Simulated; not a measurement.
Values are calculated unless marked as measured or tabulated.
Species: Ac44+. Configuration: [Kr] 4d9. Code: a radial shooting solver on a logarithmic mesh with Libxc functionals. Model: Dirac Kohn-Sham, exchange-only PBE, spin-unpolarised, spherical densities, finite nucleus; open shells fill j = l - 1/2 first; Fermi nuclear charge, rms radius 5.6697 fm.

Unscreened Slater integrals over Kohn-Sham orbitals (hartree). Large and small components are both included.

| integral | value |
|---|---|
| F0(4d5/2,4d5/2) | 2.6723 |
| F2(4d5/2,4d5/2) | 1.3583 |
| F4(4d5/2,4d5/2) | 0.92481 |
| F0(4d5/2,4d3/2) | 2.7024 |
| F2(4d5/2,4d3/2) | 1.3699 |
| G2(4d5/2,4d3/2) | 1.3594 |
| G4(4d5/2,4d3/2) | 0.92599 |
| F0(4d5/2,4p3/2) | 2.6518 |
| F2(4d5/2,4p3/2) | 1.3518 |
| G1(4d5/2,4p3/2) | 1.6636 |
| G3(4d5/2,4p3/2) | 1.0698 |
| F0(4d5/2,4p1/2) | 2.7616 |
| G3(4d5/2,4p1/2) | 1.1163 |
| F0(4d3/2,4d3/2) | 2.7341 |
| F2(4d3/2,4d3/2) | 1.3844 |
| F0(4d3/2,4p3/2) | 2.6806 |
| F2(4d3/2,4p3/2) | 1.3601 |
| G1(4d3/2,4p3/2) | 1.6479 |
| G3(4d3/2,4p3/2) | 1.0636 |
| F0(4d3/2,4p1/2) | 2.7958 |
| G1(4d3/2,4p1/2) | 1.7949 |
| F0(4p3/2,4p3/2) | 2.6401 |
| F2(4p3/2,4p3/2) | 1.3678 |
| F0(4p3/2,4p1/2) | 2.7449 |
| G2(4p3/2,4p1/2) | 1.3552 |
| F0(4p1/2,4p1/2) | 2.8711 |

The run behind this needed 0.09 s (wall time) on one thread (processor not recorded).
